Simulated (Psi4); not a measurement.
C2H8ClGaS (SMILES S.[CH3][Ga]([CH3])[Cl]), singlet, at the geometry of the source list; CAM-B3LYP/def2-TZVPD run with Psi4.

Here is a job for Psi4.
```
memory 2 GB

molecule {
0 1
Ga    0.57550000    0.05390000   -0.48630000
Cl    1.62950000   -0.84030000   -2.07520000
C     1.03420000   -0.69850000    1.36410000
H     0.99700000   -1.79290000    1.39370000
H     0.39860000   -0.30880000    2.16340000
H     2.06340000   -0.41510000    1.60400000
C    -0.26990000    1.87360000   -0.84570000
H    -0.94000000    2.19290000   -0.04450000
H    -0.83500000    1.85190000   -1.78220000
H     0.50490000    2.63750000   -0.95260000
S    -1.78800000   -1.33990000   -0.69720000
H    -1.20160000   -2.38520000   -0.11600000
H    -2.16860000   -0.82910000    0.47430000
}

set {
  basis def2-tzvpd
}

energy('cam-b3lyp')
print_variables()
```

The log (banner, timings and long lists left out):

```
   => Loading Basis Set <=

    Name: DEF2-TZVPD
    Role: ORBITAL
    Keyword: BASIS

         ---------------------------------------------------------
                                   SCF
               by Justin Turney, Rob Parrish, Andy Simmonett
                          and Daniel G. A. Smith
                              RKS Reference
         ---------------------------------------------------------

  ==> Geometry <==

    Molecular point group: c1
    Full point group: C1

    Geometry (in Angstrom), charge = 0, multiplicity = 1:

       Center              X                  Y                   Z               Mass
    ------------   -----------------  -----------------  -----------------  -----------------
         GA           0.292860441410     0.372181788280     0.224681347646    68.925573500000
         CL           1.346860441410    -0.522018211720    -1.364218652354    34.968852682000
         C            0.751560441410    -0.380218211720     2.075081347646    12.000000000000
         H            0.714360441410    -1.474618211720     2.104681347646     1.007825032230
         H            0.115960441410     0.009481788280     2.874381347646     1.007825032230
         H            1.780760441410    -0.096818211720     2.314981347646     1.007825032230
         C           -0.552539558590     2.191881788280    -0.134718652354    12.000000000000
         H           -1.222639558590     2.511181788280     0.666481347646     1.007825032230
         H           -1.117639558590     2.170181788280    -1.071218652354     1.007825032230
         H            0.222260441410     2.955781788280    -0.241618652354     1.007825032230
         S           -2.070639558590    -1.021618211720     0.013781347646    31.972071174400
         H           -1.484239558590    -2.066918211720     0.594981347646     1.007825032230
         H           -2.451239558590    -0.510818211720     1.185281347646     1.007825032230

  Running in c1 symmetry.

  Rotational constants: A =      0.06471  B =      0.04661  C =      0.04189 [cm^-1]
  Rotational constants: A =   1939.81882  B =   1397.44291  C =   1255.97627 [MHz]
  Nuclear repulsion =  549.665170075022274

  Charge       = 0
  Multiplicity = 1
  Electrons    = 84
  Nalpha       = 42
  Nbeta        = 42

  ==> Algorithm <==

  SCF Algorithm Type is DF.
  DIIS enabled.
  MOM disabled.
  Fractional occupation disabled.
  Guess Type is SAD.
  Energy threshold   = 1.00e-06
  Density threshold  = 1.00e-06
  Integral threshold = 1.00e-12

  ==> Primary Basis <==

  Basis Set: DEF2-TZVPD
    Blend: DEF2-TZVPD
    Number of shells: 116
    Number of basis functions: 292
    Number of Cartesian functions: 324
    Spherical Harmonics?: true
    Max angular momentum: 3

  ==> DFT Potential <==

   => LibXC <=

    Version 7.1.2
    S. Lehtola, C. Steigemann, M. J. T. Oliveira, and M. A. L. Marques,  SoftwareX 7, 1–5 (2018) (10.1016/j.softx.2017.11.002)

   => Composite Functional: CAM-B3LYP <=

    CAM-B3LYP Hyb-GGA Exchange-Correlation Functional

    T. Yanai, D. P. Tew, and N. C. Handy,  Chem. Phys. Lett. 393, 51 (2004) (10.1016/j.cplett.2004.06.011)

    Deriv               =              1
    GGA                 =           TRUE
    Meta                =          FALSE

    Exchange Hybrid     =           TRUE
    MP2 Hybrid          =          FALSE

   => Exchange Functionals <=

    0.3500         Becke 88 [omega = 0.3300]
    0.4600   Short-range recipe for B88 functional - erf [omega = 0.3300]

   => Exact (HF) Exchange <=

    0.4600            HF,LR [omega = 0.3300]
    0.1900               HF

   => Correlation Functionals <=

    0.1900   Vosko, Wilk & Nusair (VWN5)
    0.8100   Lee, Yang & Parr

   => LibXC Density Thresholds  <==

    XC_HYB_GGA_XC_CAM_B3LYP:  1.00E-14

   => Molecular Quadrature <=

    Radial Scheme          =       TREUTLER
    Pruning Scheme         =           NONE
    Nuclear Scheme         =       TREUTLER

[...]
    wK tasked:                 Yes
    Omega:               3.300E-01
    Integrals threads:           1
    Algorithm:                Disk
    Integral Cache:           NONE
    Schwarz Cutoff:          1E-12
    Fitting Condition:       1E-10

   => Auxiliary Basis Set <=

  Basis Set: (DEF2-TZVPD AUX)
    Blend: DEF2-UNIVERSAL-JKFIT
    Number of shells: 234
    Number of basis functions: 816
    Number of Cartesian functions: 1019
    Spherical Harmonics?: true
    Max angular momentum: 5

  Minimum eigenvalue in the overlap matrix is 2.9878886552E-05.
  Reciprocal condition number of the overlap matrix is 2.5998842753E-06.
    Using symmetric orthogonalization.

  ==> Pre-Iterations <==

  SCF Guess: Superposition of Atomic Densities via on-the-fly atomic UHF (no occupation information).

   -------------------------
    Irrep   Nso     Nmo
   -------------------------
     A        292     292
   -------------------------
    Total     292     292
   -------------------------

  ==> Iterations <==

                           Total Energy        Delta E     RMS |[F,P]|

   @DF-RKS iter SAD: -2860.49309909270096   -2.86049e+03   0.00000e+00
   @DF-RKS iter   1: -2862.15499602838736   -1.66190e+00   1.17570e-02 DIIS/ADIIS
   @DF-RKS iter   2: -2798.74851181769554    6.34065e+01   3.35706e-02 DIIS/ADIIS
   @DF-RKS iter   3: -2863.72289141052352   -6.49744e+01   4.48803e-03 DIIS/ADIIS
   @DF-RKS iter   4: -2864.35310289740528   -6.30211e-01   2.21906e-03 DIIS/ADIIS
   @DF-RKS iter   5: -2864.48494096398508   -1.31838e-01   5.50324e-04 DIIS/ADIIS
   @DF-RKS iter   6: -2864.49305203743097   -8.11107e-03   1.43667e-04 DIIS/ADIIS
   @DF-RKS iter   7: -2864.49345688445601   -4.04847e-04   2.96671e-05 DIIS
   @DF-RKS iter   8: -2864.49350461693803   -4.77325e-05   8.57279e-06 DIIS
   @DF-RKS iter   9: -2864.49350810359329   -3.48666e-06   2.10534e-06 DIIS
   @DF-RKS iter  10: -2864.49350832051869   -2.16925e-07   5.33125e-07 DIIS
  Energy and wave function converged.

  ==> Post-Iterations <==

   Electrons on quadrature grid:
      Ntotal   =   84.0000000078 ; deviation = 7.820e-09

    Orbital Energies [Eh]
    ---------------------

    Doubly Occupied:

[...]
    Virtual:

[...]
     292A     25.762083

    Final Occupation by Irrep:
              A
    DOCC [    42 ]
    NA   [    42 ]
    NB   [    42 ]

  @DF-RKS Final Energy: -2864.49350832051869

   => Energetics <=

    Nuclear Repulsion Energy =            549.6651700750222744
    One-Electron Energy =               -5074.3864415837660999
    Two-Electron Energy =                1770.0001157114224952
    DFT Exchange-Correlation Energy =    -109.7723525231980091
    Empirical Dispersion Energy =           0.0000000000000000
    VV10 Nonlocal Energy =                  0.0000000000000000
    Total Energy =                      -2864.4935083205191404

Computation Completed

Properties will be evaluated at   0.000000,   0.000000,   0.000000 [a0]

Properties computed using the SCF density matrix

 Multipole Moments:

 ------------------------------------------------------------------------------------
     Multipole            Electronic (a.u.)      Nuclear  (a.u.)        Total (a.u.)
 ------------------------------------------------------------------------------------

 L = 1.  Multiply by 2.5417464519 to convert [e a0] to [Debye]
 Dipole X            :          5.3128814           -6.4311593           -1.1182779
 Dipole Y            :         -1.4641583            1.2942171           -0.1699412
 Dipole Z            :         -6.7534291            7.6799097            0.9264806
 Magnitude           :                                                    1.4621189

 ------------------------------------------------------------------------------------

  Variable Map:
  ----------------------------------------------------------------------------
[...]
  Array Variable Map:
  ----------------------------------------------------------------------------
[...]
[...]
```
